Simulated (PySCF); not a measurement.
**Two-component Hartree-Fock for Rn³⁺ (radon, charge +3)**

Start: [Xe] 4f14 5d10 6s1 6p4; 6s1/2 filled at m_j = +1/2; 6p1/2 filled at m_j = +1/2; 6p3/2 filled at m_j = -1/2, +1/2, +3/2. Calculated with PySCF 2.14 in x2c-TZVPall-2c (11s11p9d3f, 110 functions): generalised Hartree-Fock with the X2C-1e Hamiltonian and a Gaussian nucleus; spin-orbit coupling (SO) screened by Boettger's factors. This is a chosen level, not necessarily the ground level.

```csv
spinor shell,electrons,"ε, screened SO (eV)",weight of nominal j (screened SO),"rms radius, screened SO (bohr)"
1s1/2,2,-98964.3,1.000,0.0169
2s1/2,2,-18208.4,1.000,0.0683
2p1/2,2,-17493.8,1.000,0.0575
2p3/2,4,-14739.2,1.000,0.0663
3s1/2,2,-4566.9,1.000,0.174
3p1/2,2,-4244.1,1.000,0.166
3p3/2,4,-3613.1,1.000,0.183
3d3/2,4,-3095.1,1.000,0.160
3d5/2,6,-2963.3,1.000,0.165
4s1/2,2,-1155.4,1.000,0.379
4p1/2,2,-1012.2,1.000,0.381
4p3/2,4,-851.32,1.000,0.416
4d3/2,4,-619.30,1.000,0.420
4d5/2,6,-588.50,1.000,0.431
4f5/2,6,-282.86,1.000,0.440
4f7/2,8,-275.78,1.000,0.443
5s1/2,2,-260.99,1.000,0.821
5p1/2,2,-206.80,1.000,0.871
5p3/2,4,-173.17,1.000,0.948
5d3/2,4,-92.092,0.993,1.12
5d5/2,6,-87.024,0.995,1.15
6s1/2,1,-61.036,1.000,1.91
6p3/2,3,-40.074,0.610,2.28
6p1/2,1,-42.779,0.749,2.18
```

```json
{"quantity": "E (hartree)", "screened SO": "-23586.88340"}
{"quantity": "M_J", "screened SO": "5/2"}
{"quantity": "⟨J²⟩", "screened SO": "8.768"}
{"quantity": "⟨L²⟩", "screened SO": "2.682"}
{"quantity": "⟨S²⟩", "screened SO": "3.670"}
```

Each row is a mean over spinors that exchange with the open shell spreads, by up to 6.905 eV (6p3/2).

Rows whose weight is well below 1 are mixtures of j = l ± 1/2: exchange outweighs spin-orbit coupling there, and the label is only the starting occupation.

Breit and QED terms are absent; they matter most for the inner s and p1/2 levels.

Densities and radii are taken from the X2C orbitals without a picture-change correction, which distorts them close to the nucleus.

The PySCF run behind this needed 15 s (wall time) on one thread of Arm Neoverse V1. The host was shared with other jobs. Work shared with other runs, such as the integrals, isn't counted.
